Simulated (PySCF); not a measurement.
A PySCF script (with the pyscf-properties extension) for the NMR shieldings of `[BH3-][O+](C)[C@@H](F)CC(C)=O`, C5H12BFO2, on a GFN2-xTB geometry:

```python
import basis_set_exchange as bse
import numpy as np
from pyscf import gto, dft
from pyscf.prop import nmr

atoms = """
B    -1.093794    1.571153   -0.457116
O    -1.143712    0.073287    0.370816
C    -2.419652   -0.212094    0.933703
C    -0.588773   -1.023165   -0.279266
F    -1.377843   -1.387478   -1.348830
C     0.826646   -0.741287   -0.756243
C     1.749760   -0.543679    0.438308
C     2.933816    0.331153    0.159617
O     1.526536   -1.055827    1.504279
H    -1.331257    1.331959   -1.592532
H     0.007379    1.958861   -0.245875
H    -1.922079    2.216320    0.083204
H    -2.344819   -1.097043    1.571703
H    -3.165639   -0.377956    0.152852
H    -2.699882    0.651927    1.529774
H    -0.599853   -1.890543    0.404871
H     1.172509   -1.606935   -1.327480
H     0.827538    0.132632   -1.404048
H     2.578930    1.357026    0.066836
H     3.650217    0.275656    0.974509
H     3.405052    0.052978   -0.779554
"""
names = dict.fromkeys(["B", "O", "C", "F", "H"], "pcSseg-1")
basis = {el: gto.basis.parse(bse.get_basis(n, elements=[el], fmt="nwchem")) for el, n in names.items()}
mol = gto.M(atom=atoms, basis=basis, charge=0, verbose=0)
mf = dft.RKS(mol, xc="PBE0")
mf.grids.level = 2
mf.grids.alignment = dft.numint.BLKSIZE   # the property module wants whole blocks of grid points
mf.conv_tol = 1e-9
mf.kernel()

calc = nmr.RKS(mf)   # GIAO
C = mf.mo_coeff
Co = C[:, mf.mo_occ > 0]
resp = mf.gen_response(singlet=True, hermi=2)
def vind(x):   # induced exchange potential for any number of trial vectors
    d = np.einsum("pi,xij,qj->xpq", C, 2 * x.reshape(-1, C.shape[1], Co.shape[1]), Co, optimize=True)
    return np.einsum("xpq,pi,qj->xij", resp(d - d.transpose(0, 2, 1)), C, Co, optimize=True).ravel()
mo1, _ = nmr.rhf.solve_mo1(calc, with_cphf=vind)
sigma = calc.kernel(mo1)
for i, s in enumerate(sigma):   # ppm
    print("%2d %-2s %9.2f" % (i, mol.atom_pure_symbol(i), np.trace(s) / 3))
```

Task: What does it print?

Result: 
```
 0 B      99.67
 1 O     277.32
 2 C     119.89
 3 C      69.86
 4 F     349.06
 5 C     137.91
 6 C     -22.97
 7 C     153.28
 8 O    -326.91
 9 H      28.22
10 H      28.53
11 H      28.67
12 H      28.20
13 H      27.50
14 H      27.57
15 H      25.72
16 H      29.14
17 H      27.56
18 H      29.00
19 H      29.67
20 H      29.40
```

These numbers come from an equivalent density-fitted implementation of the same equations, which agrees with the script to about 0.01 ppm for H and up to a few tenths of a ppm for heavy atoms, so last digits may differ.

Size and cost of the density-fitted run: 213 basis functions, 45 s wall time on 1 thread of an Arm Neoverse V1, shared host; peak memory 1 GiB.
